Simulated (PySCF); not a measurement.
All of these have the formula C5H9ClSi2. Method used: TDDFT CAM-B3LYP/def2-SVPD, vertical, gas phase, core orbitals frozen in the response (PySCF 2.14.0, density-fitted response routines). Geometries: PBE0-D3(BJ)/def2-SVP; one conformer of each isolated species. Triplets are in the Tamm–Dancoff approximation.

Problem. Rank by computed S1–T1 gap, lowest first.
A. `C#C[C@@H]1[SiH2]C[Si@@H]1CCl`
B. `[SiH3]C[Si]1(Cl)C=CC=C1`
C. `C([Si@@]1(CCC[SiH2]1)Cl)#C`
D. `CC#C[SiH2]/C(=C/[SiH3])Cl`

Solution. C (0.59 eV), A (0.85 eV), B (1.68 eV), D (2.08 eV).

```json
{"SMILES": "C#C[Si@]1(Cl)CCC[SiH2]1", "S1−T1 (eV)": "0.59", "S1 (eV)": "5.35", "T1 (eV)": "4.75", "S1 mainly": "H→L (82%)", "T1 mainly": "H-1→L (27%)", "f(S1)": "0.007"}
{"SMILES": "C#C[C@@H]1[SiH2]C[Si@@H]1CCl", "S1−T1 (eV)": "0.85", "S1 (eV)": "6.00", "T1 (eV)": "5.15", "S1 mainly": "H→L (53%)", "T1 mainly": "H→L+2 (25%)", "f(S1)": "0.005"}
{"SMILES": "[SiH3]C[Si]1(Cl)C=CC=C1", "S1−T1 (eV)": "1.68", "S1 (eV)": "4.25", "T1 (eV)": "2.57", "S1 mainly": "H→L (98%)", "T1 mainly": "H→L (94%)", "f(S1)": "0.034"}
{"SMILES": "CC#C[SiH2]/C(Cl)=C/[SiH3]", "S1−T1 (eV)": "2.08", "S1 (eV)": "5.84", "T1 (eV)": "3.77", "S1 mainly": "H-1→L+1 (62%)", "T1 mainly": "H→L (88%)", "f(S1)": "0.000"}
```

H and L stand for HOMO and LUMO. For `C#C[Si@]1(Cl)CCC[SiH2]1`, `C#C[C@@H]1[SiH2]C[Si@@H]1CCl` and `CC#C[SiH2]/C(Cl)=C/[SiH3]` the leading configurations of S1 and T1 differ. Singlets come from full response and triplets from the Tamm–Dancoff approximation.

Run times: 4 timed runs behind this (TDDFT CAM-B3LYP/def2-SVPD; inputs of 17 atoms) took 2.7 to 8 min of wall time each, on one thread of Arm Neoverse V2. The hosts were shared with other jobs.
